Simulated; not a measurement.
Results of a calculation; reference values are marked as such.
Db2+, configuration [Rn] 5f14 6d3 (not the ground configuration). Code: a radial shooting solver on a logarithmic mesh with Libxc functionals. Model: scalar-relativistic Kohn-Sham, r2SCAN, spin-polarised, spherical densities, finite nucleus; open shells are filled with parallel spins first (spin-orbit coupling, left out, can overturn this in heavy ions); meta-GGA in the generalised Kohn-Sham scheme; Fermi nuclear charge, rms radius 5.96 fm (estimated from 0.836 A^(1/3) + 0.57 fm).

Local quantities along the radius. ELF = 1/(1 + alpha^2) is the electron localisation function; alpha = (tau - tau_W)/tau_unif compares the Pauli kinetic energy density with that of the uniform gas (summed over spins); 4 pi r^2 rho is in e/bohr; s = |grad rho|/(2 (3 pi^2)^(1/3) rho^(4/3)) is the reduced gradient. tau is taken from the large components.

r (bohr),ELF,alpha,4 pi r^2 rho,s
0.001034,1.000,0.01939,47.70,0.9417
0.001402,0.999,0.02461,65.42,0.8380
0.0019,0.999,0.03289,87.07,0.7658
0.002575,0.998,0.04695,111.4,0.7225
0.003517,0.995,0.07389,135.8,0.7067
0.004767,0.984,0.1279,153.7,0.7181
0.00646,0.941,0.2496,160.0,0.7505
0.008755,0.777,0.5354,152.5,0.7766
0.01196,0.454,1.096,139.1,0.7054
0.01621,0.338,1.400,140.6,0.4681
0.02197,0.524,0.9537,170.6,0.2912
0.02978,0.734,0.6026,208.8,0.3263
0.04068,0.684,0.6793,207.6,0.4498
0.05513,0.390,1.250,174.3,0.4288
0.07471,0.454,1.097,184.4,0.2046
0.1013,0.697,0.6601,212.4,0.2842
0.1383,0.469,1.064,163.7,0.4305
0.1875,0.405,1.212,144.0,0.1774
0.2541,0.708,0.6430,158.9,0.2823
0.3444,0.460,1.083,93.00,0.5357
0.4704,0.395,1.236,60.38,0.2350
0.6376,0.644,0.7434,57.89,0.3300
0.8641,0.483,1.034,35.44,0.4783
1.171,0.491,1.018,19.49,0.5332
1.6,0.513,0.9745,9.062,0.7713
2.168,0.329,1.428,3.105,1.184
2.939,0.155,2.334,0.8556,1.819
3.983,0.041,4.861,0.1698,3.564
5.441,0.003,19.45,0.01452,10.22
7.374,0.000,173.6,0.0003982,42.50

On this mesh the ELF has minima near r = 0.016, 0.064, 0.16, 0.40, 1.0 bohr, which separate the shells, and maxima near 0.035 (0.75), 0.10 (0.70), 0.25 (0.71), 0.64 (0.64), 1.4 (0.53).

Time and hardware: the run behind this took 0.39 s of wall time on one thread (processor not recorded).
